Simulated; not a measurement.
The first iterations of a band of GaH₃O (5 atoms, charge 0, multiplicity 1).

Method: RKS BLYP-D4/def2-TZVP.

| Item | Value |
| --- | --- |
| movable images | 5 |
| climbing image | yes |
| spring | 5.0 eV/Å² |
| optimiser | quadratic models (default) |
| start path | through a guess of the saddle point |
| force threshold | 0.03 eV/Å |
| iteration limit | 60 |
| end points | relaxed |

First end point:

```xyz
5
Properties=species:S:1:pos:R:3
Ga -0.517 0.225 0.018
O 1.155 -0.323 0.486
H -0.995 -0.077 -1.451
H -1.267 0.945 1.188
H 1.624 -0.770 -0.240
```

Last end point:

```xyz
5
Properties=species:S:1:pos:R:3
Ga -0.982 1.450 0.270
O 0.714 -0.227 -0.655
H 0.414 -0.870 -1.322
H -0.600 0.236 1.482
H 0.455 -0.589 0.225
```

| iteration | highest image above the first end (eV) | largest band force component (eV/Å) |
| --- | --- | --- |
| 1 | 10.301 | 52.214 |
| 2 | 5.503 | 23.419 |
| 3 | 2.541 | 11.664 |
| 4 | 2.292 | 5.594 |
| 5 | 1.942 | 2.873 |
| 6 | 1.767 | 2.187 |
| 7 | 2.097 | 4.723 |
| 8 | 1.882 | 1.609 |

Q: Does the band converge within its limit, and where does its top end?

A: The run converged. It ended after 26 iterations with the highest image 2.245 eV above the first end. Neighbouring images differ by up to 1.5 eV, so the band resolves the path poorly. A vibrational analysis at the climbing image gives one clearly imaginary mode, 1258i cm⁻¹: a first-order saddle point. The orbitals stay closed-shell, which can raise the energy where a bond breaks towards radicals; this wasn't checked here.

The run took 3.4 min on 2 threads of Arm Neoverse N1, on a shared host, peak memory 0.14 GiB.
